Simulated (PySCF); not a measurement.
Job file and geometry (Å, from GFN2-xTB) of an NMR shielding run on `CC(=O)[C@H]1CN[CH2][GeH2]1`, C$_{5}$H$_{11}$GeNO, GIAO PBE0/pcSseg-1 NMR shielding, non-relativistic, gas phase in PySCF 2.14.0, density-fitted response routines; density fitting, a coarse starting grid and PySCF grid level 2 are the driver's defaults:

```
$ OMP_NUM_THREADS=1 python probes_run.py task.json out

{"job": {"kind": "nmr", "xc": "PBE0", "basis": "pcSseg-1"}, "charge": 0, "multiplicity": 1}
C     -2.700029     0.173584    -0.521244
C     -1.215904     0.412854    -0.554564
O     -0.682041     1.119364    -1.389015
C     -0.387032    -0.263553     0.471366
C      0.506940    -1.328587    -0.240326
N      1.549783    -0.724822    -1.021881
C      2.326940     0.168481    -0.200251
Ge     0.999617     1.083897     1.018090
H     -3.186936     0.680921    -1.349826
H     -3.099433     0.546514     0.420597
H     -2.901622    -0.894898    -0.572530
H     -0.982201    -0.737219     1.250411
H      0.975550    -1.946753     0.533065
H     -0.096000    -1.973868    -0.883974
H      1.125958    -0.196703    -1.780880
H      2.914735     0.841060    -0.819961
H      3.012234    -0.423758     0.414166
H      1.288356     0.987110     2.503598
H      0.541282     2.485627     0.730859
```

**Question.** Write the output of this run.

**Answer.** 
```
coarse grid: 70808 points
cycle   1  E = -2403.0475627551  dE =  4.262e-01  |g| = 1.156e+00  |ddm| = 3.999e+00
cycle   2  E = -2402.6490397056  dE =  3.985e-01  |g| = 1.805e+00  |ddm| = 2.563e+00
cycle   3  E = -2403.1887680279  dE = -5.397e-01  |g| = 4.061e-01  |ddm| = 2.157e+00
cycle   4  E = -2403.2178074238  dE = -2.904e-02  |g| = 9.184e-02  |ddm| = 3.571e-01
cycle   5  E = -2403.2189972362  dE = -1.190e-03  |g| = 2.271e-02  |ddm| = 8.982e-02
cycle   6  E = -2403.2191121887  dE = -1.150e-04  |g| = 7.803e-03  |ddm| = 3.040e-02
cycle   7  E = -2403.2191248323  dE = -1.264e-05  |g| = 1.635e-03  |ddm| = 7.966e-03
cycle   8  E = -2403.2191253436  dE = -5.113e-07  |g| = 5.989e-04  |ddm| = 1.955e-03
final grid: 150376 points
cycle   9  E = -2403.2190586869  dE = -2.475e-08  |g| = 1.029e-03  |ddm| = 3.156e-03
cycle  10  E = -2403.2190581972  dE =  4.897e-07  |g| = 1.928e-03  |ddm| = 2.402e-03
cycle  11  E = -2403.2190588872  dE = -6.900e-07  |g| = 1.822e-04  |ddm| = 1.606e-03
cycle  12  E = -2403.2190588942  dE = -7.001e-09  |g| = 2.179e-05  |ddm| = 1.620e-04
cycle  13  E = -2403.2190588943  dE = -8.640e-11  |g| = 9.017e-06  |ddm| = 3.329e-05
converged SCF energy = -2403.2190588943

GIAO shielding tensors (ppm)
atom      isotropic    diamagn.    paramagn.     s11        s22        s33       span
  0 C      153.858     251.171     -97.313    130.992    138.015    192.566     61.574
  1 C      -33.750     252.840    -286.590   -115.027    -89.927    103.703    218.730
  2 O     -308.209     404.755    -712.965   -870.233   -380.171    325.776   1196.009
  3 C      138.438     255.976    -117.538    114.276    143.233    157.806     43.530
  4 C      128.717     246.468    -117.752     89.467    135.643    161.040     71.573
  5 N      216.141     324.058    -107.917    185.920    228.868    233.635     47.715
  6 C      146.537     248.371    -101.834    110.099    141.610    187.903     77.804
  7 Ge    1429.534    2756.545   -1327.012   1302.889   1418.904   1566.807    263.918
  8 H       29.778      28.487       1.291     26.005     27.519     35.811      9.807
  9 H       29.327      29.515      -0.188     25.926     28.928     33.127      7.201
 10 H       29.136      30.024      -0.888     25.743     29.036     32.629      6.886
 11 H       29.088      35.873      -6.785     26.088     27.049     34.128      8.040
 12 H       29.366      31.729      -2.363     23.347     27.462     37.287     13.940
 13 H       28.501      31.248      -2.747     22.082     28.199     35.222     13.140
 14 H       29.833      34.704      -4.870     23.231     26.337     39.932     16.701
 15 H       28.475      29.027      -0.552     23.156     26.432     35.837     12.681
 16 H       29.181      29.282      -0.102     22.666     27.216     37.660     14.994
 17 H       27.438      30.174      -2.735     20.684     21.739     39.891     19.207
 18 H       27.630      30.040      -2.409     21.035     22.752     39.105     18.070
```

Relativistic effects, spin–orbit coupling among them, are left out; they matter for Ge and for the light atoms bonded to it.

Size and cost of the density-fitted run: 215 basis functions, 55 s wall time on 1 thread of an Arm Neoverse V2, shared host; peak memory 0.96 GiB.
